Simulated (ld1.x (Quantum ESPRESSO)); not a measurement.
## What the settings do to the ultrasoft potential of Fm

Base potential:

Fm, ultrasoft, made with ld1.x (Quantum ESPRESSO) 7.5 (LDA (PZ), scalar-relativistic). Core [Xe] 4f14 5d10, reference 5f12 6s2 6p6 6d0 7s0.5 7p0 (charge +1.5). Waves: 6s (bound): rcut 1.60, rcutus 1.95 bohr; 7s (bound): rcut 1.60, rcutus 1.95 bohr; 6p (bound): rcut 2.05, rcutus 2.35 bohr; 7p (bound, empty): rcut 2.05, rcutus 2.35 bohr; 6d (bound, empty): rcut 2.80, rcutus 3.60 bohr; 6d channel at 2.5 Ry: rcut 2.80, rcutus 3.60 bohr; 5f (bound): rcut 0.70, rcutus 0.85 bohr; 5f channel at -0.6 Ry: rcut 0.70, rcutus 0.85 bohr. Local part: all-electron potential smoothed inside 1.40 bohr (lloc = -1). Core correction: Bessel-smoothed model core inside 0.75 bohr. Augmentation charge: built from norm-conserving waves at rcut, not smoothed further.

All-electron outer shells of the reference configuration (LDA (PZ), scalar-relativistic, ld1.x):

```json
{"shell": "5p", "level (eV)": "-292.80", "outermost node (bohr)": "0.36", "outermost maximum (bohr)": "0.61"}
{"shell": "5d", "level (eV)": "-147.25", "outermost node (bohr)": "0.37", "outermost maximum (bohr)": "0.68"}
{"shell": "6s", "level (eV)": "-71.19", "outermost node (bohr)": "0.66", "outermost maximum (bohr)": "1.14"}
{"shell": "6p", "level (eV)": "-35.91", "outermost node (bohr)": "0.76", "outermost maximum (bohr)": "1.39"}
{"shell": "5f", "level (eV)": "-15.89", "outermost node (bohr)": "0.37", "outermost maximum (bohr)": "0.82"}
{"shell": "7s", "level (eV)": "-12.91", "outermost node (bohr)": "1.49", "outermost maximum (bohr)": "2.91"}
{"shell": "6d", "level (eV)": "-9.83", "outermost node (bohr)": "0.91", "outermost maximum (bohr)": "2.16"}
{"shell": "7p", "level (eV)": "-7.67", "outermost node (bohr)": "1.94", "outermost maximum (bohr)": "3.98"}
```

Cutoffs, loose and tight: the cutoffs (Ry, on a coarse ladder) from which the occupation-weighted sum of valence levels, in a spherical-Bessel basis at the reference potential, stays within 10 and 1 mRy of its value at 400 Ry. They do not see the model core or the augmentation charge, which bear on the density cutoff. Test errors are all-electron minus pseudo excitation energies from the reference, over the configurations 5f12 6s2 6p6 6d0 7s2 7p0; 5f12 6s2 6p6 6d0 7s1 7p0; 5f12 6s2 6p6 6d0 7s0 7p0; 5f11 6s2 6p6 6d0 7s0 7p0; 5f12 6s2 6p6 6d0 7s1 7p1; 5f12 6s2 6p5 6d0 7s2 7p0; 5f12 6s2 6p6 6d1 7s1 7p0 (two spin-polarised tests are not counted in the largest error). A dash means not determined; rows that change the core or the reference have their own tests. The largest error is taken over the tests solved by every variant that gives reliable tests at all: 5f11 6s2 6p6 6d0 7s0 7p0; 5f12 6s2 6p6 6d0 7s0 7p0; 5f12 6s2 6p6 6d0 7s1 7p0; 5f12 6s2 6p6 6d0 7s2 7p0.

Cutoffs are not given where the Bessel-basis levels miss the radial ones by over 6 mRy, ghosts where they miss by over 20 mRy; a channel whose overlap is not positive is not tested.

A file whose overlap is not positive is unfit for use, and its test errors describe a broken file.

```csv
change,outcome,bound ghosts,largest test error (meV)
base,"generated, overlap not positive",not determined (overlap not positive),-1173
"augmentation PSQ, inside the norm-conserving radii","generated, overlap not positive",not determined (overlap not positive),test run stopped at test 1 of 9 (negative rho)
"waves 6d (bound): rcut 2.64, rcutus 2.80 bohr; 6d channel at 2.5 Ry: rcut 2.64, rcutus 2.80 bohr","generated, overlap not positive",not determined (overlap not positive),-1173
reference 5f12 6s2 6p6 6d0.5 7s1.5 7p0,"generated, overlap not positive",not determined (overlap not positive),-1972 over the solved tests; 1 of 9 tests not solved or not reliable
core correction Bessel-smoothed model core inside 0.76 bohr,"generated, overlap not positive",not determined (overlap not positive),-1173
"waves 5f (bound): rcut 0.70, rcutus 0.94 bohr; 5f channel at -0.6 Ry: rcut 0.70, rcutus 0.94 bohr","generated, overlap not positive",not determined (overlap not positive),-1173
```

Task: What comes out with this change to the base: core [Xe] 4f14 5d10 6s2, valence charge 20; reference 5f12 6p6 6d0 7s1.5 7p0; waves now 7s (bound): rcut 2.40, rcutus 2.70 bohr; 7s channel at 2.2 Ry: rcut 2.40, rcutus 2.70 bohr; 6p (bound): rcut 2.10, rcutus 2.50 bohr; 7p (bound): rcut 2.10, rcutus 2.50 bohr; 6d (bound): rcut 3.20, rcutus 4.15 bohr; 6d channel at 2.5 Ry: rcut 3.20, rcutus 4.15 bohr; 5f (bound): rcut 0.90, rcutus 1.00 bohr; 5f channel at -0.6 Ry: rcut 0.90, rcutus 1.00 bohr; local potential all-electron potential smoothed inside 2.80 bohr (lloc = -2); core correction a·sin(br)/r model core inside 0.55 bohr?

Result: outcome: failed: run_pseudo: Errors in PS-KS equation. Cause: the pseudo-atom solver did not find the valence states with the expected number of nodes, which is the usual sign of a ghost state.

Cost: 7 timed runs behind this (1 unconverged or failed) lasted 0.83 to 7 s of wall time each (median 3.3 s), on one thread (processor not recorded).
